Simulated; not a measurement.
One geometry of (EtCd-mu-OH)2 (C4H12Cd2O2), several levels of theory.

```yaml
crystal:
  periodic: [false, false, false]
  atoms:
    - {symbol: C, position_ang: [-3.634219, 1.308632, 0.275686]}
    - {symbol: C, position_ang: [-4.008528, 1.196873, 1.756852]}
    - {symbol: C, position_ang: [3.747953, -0.674551, -0.741163]}
    - {symbol: C, position_ang: [3.832544, -2.174132, -1.042393]}
    - {symbol: Cd, position_ang: [-1.646695, 0.639904, -0.176068]}
    - {symbol: Cd, position_ang: [1.765607, 0.016087, -0.300207]}
    - {symbol: O, position_ang: [-0.185769, -0.486355, -1.250404]}
    - {symbol: O, position_ang: [0.304252, 1.139132, 0.776815]}
    - {symbol: H, position_ang: [-4.336924, 0.732293, -0.360775]}
    - {symbol: H, position_ang: [-3.688131, 2.362484, -0.070857]}
    - {symbol: H, position_ang: [-3.979944, 0.148124, 2.120332]}
    - {symbol: H, position_ang: [-5.038293, 1.574604, 1.950225]}
    - {symbol: H, position_ang: [-3.325890, 1.780497, 2.409722]}
    - {symbol: H, position_ang: [-0.409601, -1.226115, -1.839126]}
    - {symbol: H, position_ang: [4.398430, -0.399342, 0.114766]}
    - {symbol: H, position_ang: [4.096866, -0.073370, -1.607560]}
    - {symbol: H, position_ang: [4.873723, -2.486314, -1.285154]}
    - {symbol: H, position_ang: [3.505835, -2.795836, -0.182152]}
    - {symbol: H, position_ang: [3.201573, -2.466721, -1.908256]}
    - {symbol: H, position_ang: [0.527211, 1.884107, 1.359708]}
basis:
  gaussian: {orbitals: def2-TZVP, initial_orbitals: start.molden}
hamiltonian: {xc: {name: BLYP}, dispersion: d4}
scf: {omitted_lower_state_checks: [starts]}
output: {orbitals: {seedname: orbitals}}
```

The file start.molden holds the orbitals of an earlier run on this structure, at another level or in another basis.

```sh
$ dft run in.yaml --threads 4 --pin off --events-out ev --progress --plain --max-ram 4787MiB
```

Output, abridged:

```
Functional definition: BLYP
2288 factors; their error is unknown
mean field evaluation 1: about -17566.5520 eV, gradient 1.9e1 eV
mean field evaluation 2: about -17567.0636 eV, gradient 4.8e-1 eV
mean field evaluation 4: about -17567.0100 eV, gradient 6.4e-1 eV
mean field evaluation 8: about -17567.0106 eV, gradient 1.7e-5 eV
mean field -17567.01060724 eV, -645.5757324687 hartree, gradient 1.7e-5 eV, S^2 0.000000; 0 other end points of the search recorded, 0 dependent functions left out
reference -17567.01118322 eV, -645.5757536356 hartree; 46, 46 occupied and 292, 292 virtual orbitals, 2288 factors
Total energy: -17567.97787266 eV, -645.6112788172 hartree
Checks for a lower state left out: starts
```

It took 6.5 s on 4 threads of Arm Neoverse V1 on a shared host, peak host memory 0.55 GiB.

The first input with `hamiltonian: {xc: {name: r2SCANh}, dispersion: d4}` (abridged; 19 s):

```
Functional definition: r2SCANh
mean field -17569.81513003 eV, -645.6787967800 hartree, gradient 2.3e-5 eV, S^2 0.000000
Total energy: -17569.93988412 eV, -645.6833814085 hartree
Checks for a lower state left out: starts
```

The first input with `gaussian: {orbitals: STO-3G}`, `hamiltonian: {xc: hf}` (abridged; 1.4 s):

```
Functional definition: HF
mean field -302797.99976337 eV, -11127.6212474481 hartree, gradient 2.8e-5 eV, S^2 0.000000
Total energy: -302797.99976337 eV, -11127.6212474481 hartree
Checks for a lower state left out: starts
```

First input, but with `gaussian: {orbitals: def2-SVP, initial_orbitals: start.molden}`, `hamiltonian: {xc: pbe0, dispersion: d4}` (abridged; 6 s):

```
Functional definition: PBE0
mean field -17550.64659717 eV, -644.9743661905 hartree, gradient 1.7e-5 eV, S^2 0.000000
Total energy: -17551.02783687 eV, -644.9883764909 hartree
Checks for a lower state left out: starts
```

Geometry: PBE-D4/def2-SVP.

In the def2 sets Cd takes a core potential, while STO-3G treats all electrons; there is no spin–orbit coupling.
